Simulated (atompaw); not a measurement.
How hard is this Pu (Z = 94) PAW (atompaw) potential?

| Property | Result |
| --- | --- |
| Element | plutonium |
| Generator | atompaw 4.2.0.5 |
| Type | PAW |
| Functional | LDA (PW92) |
| Relativity | scalar-relativistic |
| Frozen core | [Xe] 4f14 5d10 |
| Valence charge | 16 |
| Reference configuration | 5f6 6s2 6p6 6d0 7s2 7p0 |
| Partial waves | 6s (bound): rc 2.10 bohr; 7s (bound): rc 2.15 bohr; 6p (bound): rc 2.60 bohr; 7p (bound, empty): rc 2.55 bohr; 6d (bound, empty): rc 3.00 bohr; 6d channel at 1.85 Ry: rc 3.00 bohr; 5f (bound): rc 1.45 bohr; 5f channel at 3.85 Ry: rc 3.00 bohr |
| Local potential | troulliermartins scheme with l = 4 at 0 Ry, radius 3.00 bohr |
| Core correction | smooth core density matched at 1.95 bohr |
| Augmentation charge | besselshape compensation charge, radius 2.50 bohr; PAW radius 3.00 bohr; waves and projectors: custom polynom gramschmidtortho |

The pseudo-atom Hamiltonian at the reference potential is diagonalised in spherical Bessel functions j_l(qr) that vanish at 20 bohr, with q² up to the cutoff. All-electron valence levels (Ry): 6s -3.6203, 7s -0.2967, 6p -1.6566, 7p -0.0754, 6d -0.1092, 5f -0.1563.

Question: How do the lowest levels (Ry) of each channel move with the cutoff, and are there ghosts?

Answer:

```csv
cutoff (Ry),s #1,s #2,p #1,p #2,d #1,f #1,f #2,Σ f·Δε (mRy)
8,-3.6112,-0.2950,-1.6432,-0.0739,-0.1081,0.0976,0.2058,1625.4
18,-3.6201,-0.2967,-1.6564,-0.0753,-0.1091,0.0976,0.2057,1525.1
40,-3.6203,-0.2967,-1.6566,-0.0753,-0.1091,-0.0712,0.0982,510.4
60,-3.6203,-0.2967,-1.6566,-0.0753,-0.1091,-0.1518,0.0980,27.0
110,-3.6203,-0.2967,-1.6566,-0.0753,-0.1091,-0.1560,0.0980,1.9
180,-3.6203,-0.2967,-1.6566,-0.0753,-0.1091,-0.1562,0.0980,0.2
400,-3.6203,-0.2967,-1.6566,-0.0753,-0.1091,-0.1563,0.0980,0.0
```

Result: no extra level below or beside the all-electron valence levels (s, p, d, f tested); 10 mRy is reached at 90 Ry and 1 mRy at 140 Ry.

The atompaw run behind this took 20 s of wall time on one thread (processor not recorded).
